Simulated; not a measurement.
Reactions of C₃H₂O, SMILES `C#CC=O`.

Isolated molecules relaxed with PBE0-D4/def2-TZVP; ΔE leaves out vibrations. CCSD(T)/CBS adds triple-zeta CCSD(T) − MP2 to the extrapolated MP2 energy (def2 sets, frozen cores). This one scheme is used for every species, atoms too. Functionals use def2-TZVPP. Open shells (•) are unrestricted, without spin–orbit coupling. Spin–orbit coupling would lower the free atoms: a little for C, O. def2 core potentials past Kr. Bonds to Ge, Sb are less sure, by a few kJ/mol each and by 10 to 20 or more in all where they break to atoms, as the def2 sets lack core-valence functions. Scalar relativity is left out up to krypton. One conformer a species, not always the lowest.

| reaction | ωB97X-V (kcal/mol) |
| --- | --- |
| `C#CC=O` + `[OH][GeH2][SiH3]` → `C#C[O][GeH2][SiH3]` + `C=O` | 13.3 |
| `C#CC=O` → 3 C• + 2 H• + O• | 659.4 |
| `C#CC=O` → `O=c1cc1` | 0.0 |
| `C#CC=O` + `C=COC` → `C#CCOC=C` + `C=O` | 4.4 |
| `C#CC=O` → `C=C=C=O` | -2.3 |
| `C#CC=O` + `[NH2][SbH2]` → `O=C[NH][SbH2]` + acetylene | -18.6 |
| `C#CC=O` + `BF` → `O=CBF` + acetylene | 0.3 |
| `C#CC=O` → `C1=COC=1` | 124.5 |

Q: Give the CCSD(T)/CBS values in the same order. (An estimate is asked.)

A: Computed: 15.9, 660.4, 6.3, 4.4, -0.6, -17.6, -0.3, 124.6 kcal/mol.

Largest T1 diagnostic: 0.021, for `C1=COC=1`.

Wall times of runs on species here (4 to 12 atoms): PBE0-D4/def2-TZVPP single point (14 runs), 0.3 to 4.6 s each; PBE0-D4/def2-TZVP vibrational analysis (14 runs), 2.1 s to 4 min each. They ran on 2 to 4 threads of various AMD EPYC, Arm Neoverse and Intel Xeon processors (where recorded). Some hosts were shared, and the program was a development build.
